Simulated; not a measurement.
CH6CuOP⁺, that is Cu(PH3)(OMe) with one electron fewer, relaxed as a doublet with UKS PBE0-D4/def2-SVP, starting from the PBE0-D4/def2-SVP geometry of the neutral singlet. Force threshold 0.02 eV/Å.

No other spin state of charge 1 was run.

Start:

```xyz
10

Cu   -0.373    0.339    0.208
P    -1.881    1.208   -1.049
H    -1.488    1.862   -2.247
H    -2.733    2.227   -0.546
H    -2.888    0.379   -1.612
O     0.851   -0.342    1.308
C     1.877   -1.209    1.037
H     1.549   -2.206    0.656
H     2.470   -1.425    1.954
H     2.616   -0.832    0.290
```

| step | energy (eV) | largest force component (eV/Å) | SCF passes |
| --- | --- | --- | --- |
| 1 | -57078.6509 | 1.764 | 103 |
| 2 | -57078.8056 | 0.548 | 68 |
| 3 | -57078.8378 | 0.171 | 54 |
| 4 | -57078.8418 | 0.078 | 64 |
| 5 | -57078.8425 | 0.238 | 55 |
| 6 | -57078.8455 | 0.036 | 64 |
| 7 | -57078.8470 | 0.153 | 65 |
| 8 (rejected) | -57078.8383 | 0.549 | 70 |
| 9 | -57078.8563 | 0.370 | 69 |
| 10 | -57078.8598 | 0.476 | 65 |
| 11 | -57078.8656 | 0.216 | 49 |
| 12 | -57078.8699 | 0.126 | 53 |
| 13 | -57078.8720 | 0.240 | 50 |
| 14 | -57078.8744 | 0.093 | 39 |
| 15 | -57078.8754 | 0.034 | 49 |
| 16 | -57078.8764 | 0.059 | 49 |
| 17 | -57078.8769 | 0.084 | 48 |
| 18 | -57078.8771 | 0.044 | 40 |
| 19 (rejected) | -57078.8770 | 0.027 | 46 |
| 20 | -57078.8772 | 0.029 | 42 |
| 21 | -57078.8773 | 0.008 | 42 |

Force components are those of the run's own axes.

End:

```xyz
10

Cu   -0.476    0.130    0.044
P    -1.980    1.314   -1.125
H    -1.503    2.044   -2.238
H    -2.686    2.315   -0.418
H    -3.045    0.587   -1.706
O     0.683   -0.867    1.075
C     1.982   -1.266    1.048
H     2.001   -2.378    1.129
H     2.457   -0.960    2.009
H     2.567   -0.918    0.183
```

By distances, no bond broke or formed. The bond that changes most is Cu1–P2, from 2.15 to 2.24 Å (atoms count from 1).

No frequencies were taken in this run, so the end may be a saddle point.

Hardware: 4 threads of AMD EPYC 7571 on a shared host. Wall time 3 min.
